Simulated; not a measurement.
Relaxed structures of C2H5BO, closed shell (PBE0-D4/def2-TZVP; forces vanish, vibrations not checked; lower isomers may exist, and structures with a doubtful reference or unclear bonds are left out; Å). Basis: def2-TZVPP; cores frozen in the correlated methods.

(1) Rank them by CCSD(T) energy, lowest first, and give each one's height above the lowest. Links in brackets join atoms within 1.22 times the sum of their covalent radii (1.1 for two metals). (To be estimated.)
A.
C₂H₅BO ([CH2][CH][B][OH2])
```
9
angstrom
B 0.1927 0.5341 -0.9227
O -0.2386 1.8555 -0.2292
C 0.0225 -0.5167 0.2130
C 0.3018 -1.8021 -0.0123
H -0.2024 2.6431 -0.7785
H -0.5471 2.0162 0.6986
H -0.3274 -0.2427 1.2215
H 0.1988 -2.5728 0.7466
H 0.6496 -2.1160 -0.9919
```
B.
C₂H₅BO ([BH2][O][CH][CH2])
```
9
angstrom
B -0.2207 1.7976 -0.2542
O 0.0927 0.5304 -0.5982
C -0.0030 -0.5066 0.2852
C 0.3080 -1.7418 -0.0636
H -0.1008 2.6283 -1.1027
H -0.5978 2.0369 0.8602
H -0.3502 -0.2296 1.2777
H 0.2216 -2.5406 0.6594
H 0.6501 -1.9745 -1.0640
```
C.
a complex of C₂H₃B ([BH2][C][CH]) + H₂O
```
9
angstrom
B -0.3161 2.8139 -0.1175
O 0.2162 -3.0316 0.1746
C -0.1056 0.1176 0.0292
C -0.1987 1.3237 -0.0369
H -0.6646 3.3327 -1.1357
H -0.0606 3.4868 0.8360
H -0.0168 -0.9514 0.0856
H 0.7994 -3.4354 0.8213
H 0.3201 -3.5501 -0.6266
```

No T1 diagnostic of these runs exceeds 0.016. The restricted Hartree–Fock reference is unstable towards an unrestricted one at one or more of these structures.

Answers

(1) Computed: B (0.000 eV), C (2.057 eV), A (3.739 eV). Heights count from the lowest.

For scale, one of the runs: CCSD(T)/def2-TZVPP, 194 basis functions, launched by `dft run in.yaml --threads 2 --pin off --events-out ev --progress --plain --max-ram 4352MiB`. Time: 68 s of wall clock on 2 CPU threads of an Arm Neoverse V2; the host was shared. Peak host memory: 2.3 GiB.
